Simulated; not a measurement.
The gradient vanishes at this geometry of [SbF(CH3)]+.

```xyz
6

Sb     0.9188     0.0000    -1.3028
F      2.3148     0.0000    -0.0289
C     -0.6253     0.0000     0.1292
H     -1.6162     0.0000    -0.3436
H     -0.4960    -0.8891     0.7731
H     -0.4960     0.8891     0.7731
```
Charge +1, spin multiplicity 1.

Q: Is this stationary point a minimum or a saddle point for PBE/def2-TZVP with def2 ECPs, restricted? Give the evidence from the Hessian.

A: Minimum. Harmonic wavenumbers (cm⁻¹): 43, 194, 545, 574, 656, 738 (the lowest ones).
